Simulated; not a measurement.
Reactions of C3H8AlN, SMILES `[NH2][AlH][CH]1CC1`.

Gas-phase electronic energies from the program, PBE0-D4/def2-TZVP geometries. CCSD(T)/CBS is the MP2 limit (def2-TZVPP, def2-QZVPP) plus CCSD(T) − MP2 in def2-TZVPP, frozen cores. This one scheme is used for every species. Functionals use def2-TZVPP. B3LYP here is the variant with VWN-RPA as its local correlation; programs differ in this. No spin–orbit coupling; open shells (•) take unrestricted orbitals. Each species was taken in one conformer, which may not be the lowest.

| reaction | B3LYP-D4 (eV) | B2PLYP (eV) | CCSD(T)/CBS(def2) (eV) |
| --- | --- | --- | --- |
| `[NH2][AlH][CH]1CC1` + `CC(C)[SiH3]` → `C[CH]([SiH3])[AlH][NH2]` + `CC1CC1` | -0.11 | -0.10 | -0.10 |
| `[NH2][AlH][CH]1CC1` + `BF` → `[NH2][AlH][BH]F` + `C1CC1` | 0.43 | 0.43 | 0.45 |
| `[NH2][AlH][CH]1CC1` → `C/C=C\[NH][AlH2]` | -0.01 | 0.08 | 0.17 |
| `[NH2][AlH][CH]1CC1` + `CC(=O)O[SiH3]` → `[NH2][AlH][C](=O)O[SiH3]` + `CC1CC1` | 0.22 | 0.22 | 0.24 |
| `[NH2][AlH][CH]1CC1` + `O[SiH2][SiH3]` → `[NH2][AlH][O][SiH2][SiH3]` + `C1CC1` | -1.75 | -1.74 | -1.70 |
| `[NH2][AlH][CH]1CC1` + ethylene → `C=[CH][AlH][NH2]` + `C1CC1` | -0.05 | -0.06 | -0.02 |
| `[NH2][AlH][CH]1CC1` + `BS[SiH3]` → `B[S][AlH][NH2]` + `[SiH3]C1CC1` | -0.54 | -0.55 | -0.56 |
| `[NH2][AlH][CH]1CC1` + propene → `C=[CH][AlH][NH2]` + `CC1CC1` | 0.02 | 0.01 | 0.01 |
| `[NH2][AlH][CH]1CC1` → `C[N]1C[CH2][AlH]1` | 0.35 | 0.38 | 0.41 |
| `[NH2][AlH][CH]1CC1` → `[NH2][AlH]`• + `[CH]1CC1`• | 3.78 | 3.82 | 4.04 |

Largest T1 diagnostic: 0.016, for `[NH2][AlH][C](=O)O[SiH3]`.

Wall times of runs on species here (4 to 15 atoms): PBE0-D4/def2-TZVPP single point (21 runs), 0.3 to 4.6 s each; PBE0-D4/def2-TZVP vibrational analysis (15 runs), 2.1 s to 3.2 min each. They ran on 2 to 4 threads of various AMD EPYC and Arm Neoverse processors (where recorded). Some hosts were shared, and the program was a development build.
